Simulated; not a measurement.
Species: As. Configuration: [Ar] 3d9 4s2 4p3 5s1 (not the ground configuration).

Calculated with a radial shooting solver on a logarithmic mesh with Libxc functionals: scalar-relativistic Kohn-Sham, PBE, spin-polarised, spherical densities, point nucleus; open shells are filled with parallel spins first.

Energy parts (eV):
| part | energy |
|---|---|
| total | -61475.283 |
| kinetic | 62662.363 |
| electron-nucleus | -147719.199 |
| Hartree | 25839.076 |
| exchange-correlation | -2257.523 |

Orbitals (lengths in bohr, moments of r in powers of bohr; <r^-3> diverges for s and p1/2):
| orbital | occ. | eigenvalue (eV) | <r^2> | <r^4> | <r^-3> | <1/r> |
|---|---|---|---|---|---|---|
| 1s up | 1 | -11737.35 | 0.002787 | 0.00001999 | - | 33.47 |
| 1s down | 1 | -11737.17 | 0.002787 | 0.00001999 | - | 33.47 |
| 2s up | 1 | -1506.302 | 0.04850 | 0.004072 | - | 7.367 |
| 2s down | 1 | -1505.303 | 0.04846 | 0.004065 | - | 7.370 |
| 2p up | 3 | -1323.013 | 0.03848 | 0.002975 | 1106 | 7.219 |
| 2p down | 3 | -1322.175 | 0.03845 | 0.002969 | 1106 | 7.221 |
| 3s up | 1 | -207.3383 | 0.4053 | 0.2620 | - | 2.406 |
| 3s down | 1 | -205.6353 | 0.4058 | 0.2624 | - | 2.403 |
| 3p up | 3 | -150.4742 | 0.4360 | 0.3243 | 157.1 | 2.258 |
| 3p down | 3 | -148.7585 | 0.4364 | 0.3241 | 156.5 | 2.255 |
| 3d up | 5 | -57.0098 | 0.5297 | 0.6276 | 17.90 | 1.962 |
| 3d down | 4 | -55.1822 | 0.5276 | 0.6165 | 17.88 | 1.962 |
| 4s up | 1 | -22.1158 | 3.653 | 21.14 | - | 0.7374 |
| 4s down | 1 | -19.1294 | 3.688 | 22.01 | - | 0.7405 |
| 4p up | 3 | -11.2239 | 5.434 | 50.50 | 12.27 | 0.6039 |
| 4p down | 0 | -8.3141 | 5.805 | 59.48 | 11.92 | 0.5922 |
| 5s up | 1 | -2.1786 | 38.42 | 2347 | - | 0.2182 |

The highest occupied level is 5s up at -2.179 eV. The configuration is held as typed, so some empty levels lie below it. Spin moment in Bohr magnetons: 5. Summed over all electrons, <r^2> = 70.59 bohr^2, which gives a Langevin (diamagnetic) susceptibility term of -55.9 x 10^-6 cm^3/mol.

Run on one thread of a shared host, so times are rough (Arm Neoverse N1): 0.26 s of CPU time, 0.26 s wall, 15 iterations on 2725 mesh points.
